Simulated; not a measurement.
Saddle point of CH₁₅FOSi₄, singlet (CH₁₂Si₄ ([CH3][Si]([SiH3])([SiH3])[SiH3]) + H₂O + HF → CH₁₀Si₃ ([CH3][SiH]([SiH3])[SiH3]) + SiH₄O ([OH][SiH3]) + HF; bonds formed: Si1–H8, Si2–O9; bonds broken: Si1–Si2, H8–O9), PBE0-D4/def2-TZVP structure:

```csv
atom,x (Å),y (Å),z (Å)
Si1,-0.3263,0.0615,-0.4176
Si2,-0.6112,-0.3306,2.0563
Si3,1.6585,-0.7451,-1.4838
Si4,-2.0845,-1.4920,-0.5824
C5,-0.9312,1.8251,-0.6595
H6,2.1780,1.2561,0.2147
F7,2.2830,0.9810,-1.2053
H8,0.6967,0.4064,1.0448
O9,1.8681,1.2763,1.1872
H10,0.3536,0.0001,3.1381
H11,-1.8590,0.4406,2.2623
H12,-0.8371,-1.7957,2.0621
H13,0.9914,-2.1249,-1.6094
H14,2.7677,-1.2065,-0.5927
H15,1.8221,-0.4898,-2.9405
H16,-3.2141,-1.1967,0.3422
H17,-2.5759,-1.3677,-1.9828
H18,-1.5883,-2.8660,-0.3351
H19,-1.7878,2.0733,-0.0306
H20,-1.2252,1.9415,-1.7062
H21,-0.1218,2.5303,-0.4641
H22,2.5434,0.8228,1.7023
```

Energies are electronic, without zero-point energy. Barriers and step energies count from the start structure reached by relaxing down the imaginary mode; all methods use the PBE0-D4 structures, on which another method's saddle can fall below an end. Basis: def2-TZVPP, with def2-QZVPP for the basis limit; cores frozen in the correlated methods. B3LYP uses VWN-RPA correlation. Extrapolation: Hartree–Fock as exp(−7.88 √X), correlation as X^−2.97.

| method | barrier (eV) | step energy (eV) |
| --- | --- | --- |
| SPW92 | 1.366 | -0.451 |
| PBE-D4 | ? | -0.446 |
| BLYP-D4 | 1.999 | -0.658 |
| r2SCAN-D4 | 1.949 | -0.612 |
| B97M-V | 2.153 | -0.606 |
| PBE0-D4 | 2.117 | -0.514 |
| B3LYP-D4 | 2.218 | -0.699 |
| r2SCAN0-D4 | 2.170 | -0.638 |
| BHLYP-D4 | 2.522 | -0.775 |
| CAM-B3LYP-D4 | ? | -0.781 |
| wB97X-V | ? | -0.682 |
| wB97M-V | 2.178 | -0.695 |
| B2PLYP | 2.348 | -0.772 |
| PBE-QIDH | 2.305 | -0.639 |
| RPA on PBE | 2.360 | -0.725 |
| HF | 3.345 | -1.037 |
| MP2 | 2.316 | -0.717 |
| CCSD | 2.576 | -0.743 |
| CCSD(T) | 2.402 | -0.688 |

Q: Fill in the withheld barriers. (An estimate is asked for; the value comes from the calculation.)

A: Computed: CAM-B3LYP-D4 2.284; wB97X-V 2.308; PBE-D4 1.833 eV. Each is the energy of the saddle less that of the start structure, by the same method.

For comparison, the barrier by CCSD(T) at an estimated basis limit (MP2 extrapolated from triple and quadruple zeta, plus CCSD(T) − MP2 in triple zeta) is 2.332 eV.

T1 diagnostic: at most 0.015.

Labels in which every atom is bracketed show which atoms are joined, not bond orders.

For scale, one of the runs: CCSD(T)/def2-TZVPP, 471 basis functions, launched by `dft run in.yaml --threads 4 --pin off --events-out ev --progress --plain --max-ram 46080MiB --backend cuda --devices 0, --max-vram 37GiB`. Hardware: 4 CPU threads of an AMD EPYC 7R13 and a share of one NVIDIA H100, shared host. Wall time 32 s; peak host memory 1.1 GiB.
